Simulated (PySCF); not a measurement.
Nuclear quadrupole coupling in `C=C1[SiH2][C@H]1COC`

C₅H₁₀OSi.
Numbering: `[CH2:1]=[C:2]1[SiH2:3][C@H:4]1[CH2:5][O:6][CH3:7]` (hydrogens: H8, H9 on C1; H10, H11 on Si3; H12 on C4; H13, H14 on C5; H15, H16, H17 on C7)

Geometry (GFN2-xTB, Å), atoms numbered from 1 in this order:
```
atom  x, y, z in Å
C1    -2.6647    0.3201   -0.9196
C2    -1.8063    0.1074    0.0531
Si3   -1.2105   -0.6294    1.6508
C4    -0.3531    0.4168    0.3065
C5     0.6524   -0.2348   -0.6228
O6     1.7500   -0.8216    0.0488
C7     2.6009    0.1078    0.6681
H8    -3.6796   -0.0443   -0.8796
H9    -2.3959    0.8792   -1.8064
H10   -0.9184   -2.0477    1.7130
H11   -1.5510    0.0476    2.8918
H12   -0.1386    1.4639    0.5025
H13    1.0199    0.4903   -1.3670
H14    0.1770   -1.0652   -1.1508
H15    3.4433   -0.4588    1.0608
H16    2.9663    0.8505   -0.0528
H17    2.1011    0.6304    1.4916
```

Field gradients from the PBE0/pcSseg-1 density (PySCF, non-relativistic), principal values in atomic units, ordered |Vxx| ≤ |Vyy| ≤ |Vzz|:

| atom | Vxx | Vyy | Vzz |
| --- | --- | --- | --- |
| O6 | 0.0022 | 2.0063 | -2.0085 |

**Question.** Find the asymmetry η = (Vxx − Vyy)/Vzz and the couplings χ = eQV/h (234.96 MHz × Q in barn × V in au), with Q(17O) = −0.0256 b.

**Answer.** 
```json
{"atom": "O6", "environment": "ether oxygen", "nucleus": "17O", "η": "1.00", "χzz (MHz)": "12.08", "χxx (MHz)": "-0.01", "χyy (MHz)": "-12.07"}
```

At O6 η is above 0.9: Vyy and Vzz are nearly equal in size and opposite in sign, so a small change could swap them and flip the sign of χzz. 

**Question.** What is Vzz at O6 in SI units (1 au = 9.71736 × 10²¹ V/m²)?

**Answer.** -2.0085 au = -19.517 × 10²¹ V/m².

**Question.** And the gradient at the other heavy atoms, for which no coupling is worked out here?

**Answer.** 
```tsv
atom	environment	Vzz (au)	η
C1	terminal =CH2 carbon	0.314	0.32
C2	fully substituted alkene carbon	0.283	0.30
Si3	SiH2 silicon	-0.217	0.31
C4	sp3 carbon bound to silicon	0.136	0.64
C5	sp3 carbon bound to oxygen	0.340	0.43
C7	methoxy carbon	0.357	0.10
```

**Question.** What couplings would deuterons (Q(2H) = 0.00286 b) have in place of the hydrogens, at this geometry?

**Answer.** 
```tsv
atom	bonded to	bond length (Å)	Vzz (au)	η	χzz (kHz)
H8	C1	1.079	0.3332	0.04	224
H9	C1	1.082	0.3274	0.04	220
H10	Si3	1.449	0.1742	0.06	117
H11	Si3	1.454	0.1709	0.05	115
H12	C4	1.087	0.3235	0.08	217
H13	C5	1.102	0.2813	0.06	189
H14	C5	1.093	0.2927	0.04	197
H15	C7	1.089	0.3072	0.06	206
H16	C7	1.098	0.2898	0.08	195
H17	C7	1.096	0.2920	0.06	196
```

One conformer (not necessarily the lowest) at the GFN2-xTB geometry, without solvent, vibrations or thermal averaging. GFN2-xTB bond lengths can be off by several hundredths of an ångström, more for odd bonds, and the gradients follow them. The small basis limits the accuracy of the gradients.

Cost: the PBE0/pcSseg-1 NMR shielding run behind this (17 atoms in its input) took 60 s (wall time) on one thread of Arm Neoverse N1, with a peak memory of 0.87 GiB. The host was shared with other jobs, which can slow a run.
